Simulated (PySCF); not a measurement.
# Correlation energy of Co²⁺ (cobalt, charge +2)

[Ar] 3d6 4s1, high-spin 6D determinant (an excited configuration). All numbers are calculated (PySCF 2.14, the non-relativistic Hamiltonian (point nucleus), in def2-TZVPPD (6s6p4d2f1g, 67 functions)). Frozen: [Ne]; 15 electrons correlated.

| level | correlation energy (mhartree) |
| --- | --- |
| CCSD | -449.81 |
| (T) | -7.08 |
| CCSD(T) | -456.89 |

Diagnostics: T1 = 0.0064, D1 = 0.0190, largest double amplitude 0.022.

Cost of the coupled-cluster step: roughly 20 core-seconds, for 15 correlated electrons.

Iterations:

```
CC2 = 0
CCSD nocc = (np.int64(10), np.int64(5)), nmo = (62, 62)
frozen orbitals [[0, 1, 2, 3, 4], [0, 1, 2, 3, 4]]
max_cycle = 100
direct = 0
conv_tol = 1e-08
conv_tol_normt = 1e-06
diis_space = 8
diis_start_cycle = 0
Init t2, MP2 energy = -0.449242513298814
Init E_corr(UCCSD) = -0.449242513307561
cycle = 1  E_corr(UCCSD) = -0.443331137250307  dE = 0.00591137606  norm(t1,t2) = 0.0402451
cycle = 2  E_corr(UCCSD) = -0.44948491917626  dE = -0.00615378193  norm(t1,t2) = 0.00966945
cycle = 3  E_corr(UCCSD) = -0.449406348791796  dE = 7.85703845e-05  norm(t1,t2) = 0.0041197
cycle = 4  E_corr(UCCSD) = -0.449833687052294  dE = -0.00042733826  norm(t1,t2) = 0.00167927
cycle = 5  E_corr(UCCSD) = -0.449819333349709  dE = 1.43537026e-05  norm(t1,t2) = 0.000461091
cycle = 6  E_corr(UCCSD) = -0.449807315023254  dE = 1.20183265e-05  norm(t1,t2) = 0.000133476
cycle = 7  E_corr(UCCSD) = -0.449813716837742  dE = -6.40181449e-06  norm(t1,t2) = 3.87321e-05
cycle = 8  E_corr(UCCSD) = -0.44981433990479  dE = -6.23067048e-07  norm(t1,t2) = 1.07853e-05
cycle = 9  E_corr(UCCSD) = -0.449813579332259  dE = 7.60572531e-07  norm(t1,t2) = 3.19643e-06
cycle = 10  E_corr(UCCSD) = -0.449813609424022  dE = -3.00917627e-08  norm(t1,t2) = 9.22337e-07
cycle = 11  E_corr(UCCSD) = -0.449813653648405  dE = -4.42243827e-08  norm(t1,t2) = 3.4084e-07
cycle = 12  E_corr(UCCSD) = -0.449813641978898  dE = 1.1669507e-08  norm(t1,t2) = 6.41173e-08
cycle = 13  E_corr(UCCSD) = -0.449813642309933  dE = -3.31035477e-10  norm(t1,t2) = 1.73117e-08
UCCSD converged
E(UCCSD) = -1380.846579143233  E_corr = -0.4498136423099334
UCCSD(T) correction = -0.00707678690793543
```

This basis was not built for core-valence correlation, so the inner-shell part is incomplete.
